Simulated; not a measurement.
Species: Cn I. Configuration: [Rn] 5f14 6d10 7d2 (a chosen configuration; the ground configuration is not known). Calculated with a radial shooting solver on a logarithmic mesh with Libxc functionals: Dirac Kohn-Sham, BLYP, spin-unpolarised, spherical densities, finite nucleus; open shells are shared between the two j in proportion to 2j + 1; Fermi nuclear charge, rms radius 6.07 fm (estimated from 0.836 A^(1/3) + 0.57 fm). Some entries of the table are withheld. Estimate them.

orbital  occ.  eigenvalue (hartree)  <r> (bohr)  <r^2> (bohr^2)
1s1/2       2             -7032.315    0.009826       0.0001410
2s1/2       2             -1428.693     0.04027        0.002001
2p1/2       2             -1393.458         (1)        0.001285
2p3/2       4             -994.9894         (2)        0.002433
3s1/2       2                   (3)      0.1068         0.01324
3p1/2       2             -365.0322     0.09861         0.01153
3p3/2       4             -268.7575      0.1225         0.01750
3d3/2       4             -240.6807      0.1044         0.01280
3d5/2       6             -224.2258      0.1109         0.01432
4s1/2       2             -109.2680      0.2292             (4)
4p1/2       2             -100.5635      0.2245         0.05769
4p3/2       4             -73.16095      0.2681         0.08176
4d3/2       4             -59.51962      0.2595         0.07760
4d5/2       6             -55.09309      0.2711         0.08444
4f5/2       6                   (5)      0.2503         0.07233
4f7/2       8                   (6)      0.2557         0.07532
5s1/2       2             -28.41828      0.4538          0.2307
5p1/2       2             -24.51636      0.4609          0.2390
5p3/2       4             -16.67980      0.5466          0.3354
5d3/2       4                   (7)      0.5783          0.3790
5d5/2       6                   (8)      0.6040          0.4132
6s1/2       2              -5.33281      0.9309          0.9657
6p1/2       2              -3.93215      0.9939           1.106
5f5/2       6              -3.14824      0.7032          0.5754
5f7/2       8              -2.91608      0.7203          0.6040
6p3/2       4              -2.32080       1.229           1.694
6d3/2       4              -0.74969       1.609           2.977
7s1/2       0              -0.66860       2.290           5.876
6d5/2       6              -0.62492       1.729           3.447
7p1/2       0              -0.37661       2.749           8.563
7p3/2       0              -0.22344       3.594           14.68
7d3/2     0.8              -0.03936       6.976           56.22
7d5/2     1.2              -0.03530       7.368           62.56

Answer. 
(1) 2p1/2 <r> (bohr): 0.03121
(2) 2p3/2 <r> (bohr): 0.04461
(3) 3s1/2 eigenvalue (hartree): -382.6706
(4) 4s1/2 <r^2> (bohr^2): 0.05958
(5) 4f5/2 eigenvalue (hartree): -37.18899
(6) 4f7/2 eigenvalue (hartree): -35.88767
(7) 5d3/2 eigenvalue (hartree): -10.97218
(8) 5d5/2 eigenvalue (hartree): -9.86298

The calculation behind this took 0.32 s (wall time) on one thread (processor not recorded).
